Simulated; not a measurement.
Values are calculated unless marked as measured or tabulated.
Species: Am3+. Configuration: [Rn] 5f6. Level of theory: Dirac Kohn-Sham, PBE, spin-unpolarised, spherical densities, finite nucleus; open shells fill j = l - 1/2 first; Fermi nuclear charge, rms radius 5.9048 fm (a radial shooting solver on a logarithmic mesh with Libxc functionals).

Normalised radial functions P(r) = r R(r) (large component), r in bohr:

```
   r/bohr * 5p3/2, o 5d3/2, + 5f7/2 (the largest magnitude, 1.27, reaches the edge; | marks zero, & curves that meet)
 0.001529                             &
 0.002412                             &
 0.003836                             &*
 0.006053                             & *
  0.00955                             &  *
  0.01507                             +o    *
  0.02377                             + o     *
  0.03751                             +    o  *
  0.05918                             *+        o
  0.09412                  *          |  +      o
   0.1485                       *    o|       +
   0.2343              o              |         +    *
   0.3696                        o    |  +  *
   0.5832  *              +           |                      o
   0.9202       * +                   |                       o
    1.452             +           *   |       o
    2.309                      +      *o
    3.643                           + &
    5.748                             &
```

5p3/2: eigenvalue -243.04 eV, 3 radial nodes at r = 0.0600, 0.169, 0.398 bohr, <r> = 0.729 bohr, 90 % of the charge inside 1.04 bohr. 5d3/2: eigenvalue -144.17 eV, 2 radial nodes at r = 0.146, 0.398 bohr, <r> = 0.808 bohr, 90 % of the charge inside 1.17 bohr. 5f7/2 (empty): eigenvalue -28.408 eV, 1 radial node at r = 0.413 bohr, <r> = 1.27 bohr, 90 % of the charge inside 2.03 bohr.

Time and hardware: the run behind this took 0.27 s on one thread (processor not recorded).
